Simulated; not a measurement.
The numbers below are computed, except where a source is named.
Species: Ni17+. Configuration: [Ne] 3s1. Level of theory: scalar-relativistic Kohn-Sham, RPBE, spin-polarised, spherical densities, point nucleus; open shells are filled with parallel spins first (a radial shooting solver on a logarithmic mesh with Libxc functionals).

Radial electron density D(r) = 4 pi r^2 rho(r):

r (bohr),D(r) (e/bohr),spin D(r)
0.002797,1.416,0.0142
0.003104,1.706,0.0171
0.003472,2.081,0.0208
0.003883,2.532,0.0253
0.004343,3.072,0.0307
0.004858,3.717,0.0371
0.005434,4.481,0.0446
0.006078,5.382,0.0535
0.006798,6.436,0.0638
0.007604,7.660,0.0757
0.008437,8.962,0.0883
0.009437,10.55,0.103
0.01056,12.34,0.120
0.01181,14.33,0.138
0.01321,16.50,0.158
0.01477,18.83,0.178
0.01652,21.27,0.198
0.01848,23.76,0.216
0.02067,26.21,0.232
0.02293,28.35,0.243
0.02565,30.41,0.248
0.02869,32.08,0.246
0.03209,33.24,0.234
0.0359,33.79,0.212
0.04015,33.68,0.179
0.04491,32.91,0.137
0.05023,31.59,0.0895
0.05618,29.91,0.0439
0.06234,28.26,0.0108
0.06973,26.70,-0.00484
0.07799,25.71,0.0112
0.08724,25.58,0.0678
0.09758,26.45,0.168
0.1091,28.28,0.307
0.1221,30.76,0.464
0.1365,33.39,0.612
0.1527,35.51,0.711
0.1695,36.44,0.727
0.1895,35.84,0.645
0.212,33.37,0.468
0.2371,29.21,0.242
0.2652,23.89,0.0538
0.2967,18.20,0.00122
0.3318,12.96,0.162
0.3712,8.765,0.552
0.4151,5.870,1.10
0.4606,4.236,1.63
0.5152,3.262,2.05
0.5763,2.683,2.19
0.6446,2.182,2.01
0.721,1.637,1.59
0.8064,1.089,1.08
0.902,0.6269,0.625
1.009,0.3073,0.307
1.128,0.1255,0.125
1.252,0.04551,0.0455
1.401,0.01231,0.0123
1.567,0.002610,0.00261
1.752,0.0004225,0.000422

D(r) has 2 maxima, at r = 0.0374, 0.172 bohr, and minima at 0.0838 bohr, inside which lie 2.13 electrons.

Run time: the run behind this needed 0.11 s of wall time on one thread (processor not recorded).
